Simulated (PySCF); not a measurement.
C4H7FO, SMILES CCO/C=C\F. Heavy atoms are numbered as in [CH3:1][CH2:2][O:3]/[CH:4]=[CH:5]\[F:6]. Hydrogens are named by the atom that carries them.

Coordinates come from a B3LYP-D3(BJ)/def2-SVP optimisation. The structure was generated by enumeration; whether it is a known compound was not checked. The values are those of a single conformer.

These are PySCF with PBE/def2-TZVP values and carry that method's errors.

ESP charges are fitted to the potential on shells at 1.4 to 2.0 van der Waals radii. Atomic charges (e), one atom of each kind:

```csv
atom,Löwdin,meta-Löwdin,IAO,Mulliken,ESP fit
C1 (CH3),-0.32,-0.35,-0.43,-0.32,-0.76
C2 (CH2),-0.34,0.00,-0.06,-0.08,0.26
O3,0.26,?,-0.31,-0.19,-0.15
C4 (CH),-0.33,0.02,-0.01,-0.04,-0.22
C5 (CH),-0.35,0.04,0.02,0.00,-0.04
F6,0.16,-0.26,-0.27,-0.18,-0.16
H on C1,0.13,?,0.15,0.12,0.19
H on C2,0.13,?,0.14,0.11,0.08
H on C4,0.15,?,0.17,0.12,0.17
H on C5,0.13,?,0.16,0.11,0.13
```

What belongs in the gaps? (An estimate is asked for; the answer gives what the named calculation found.)


- O3, meta-Löwdin: -0.31
- H on C1, meta-Löwdin: 0.12
- H on C2, meta-Löwdin: 0.11
- H on C4, meta-Löwdin: 0.14
- H on C5, meta-Löwdin: 0.13

Give the Mayer and Wiberg (Löwdin basis) orders of the bonds. (An estimate is asked for; the answer gives what the named calculation found.)


| bond | Mayer | Wiberg |
|---|---|---|
| C1–C2 | 1.02 | 1.34 |
| C2–O3 | 0.93 | 1.38 |
| O3–C4 | 1.17 | 1.68 |
| C4–C5 | 1.79 | 2.07 |
| C5–F6 | 1.04 | 1.74 |
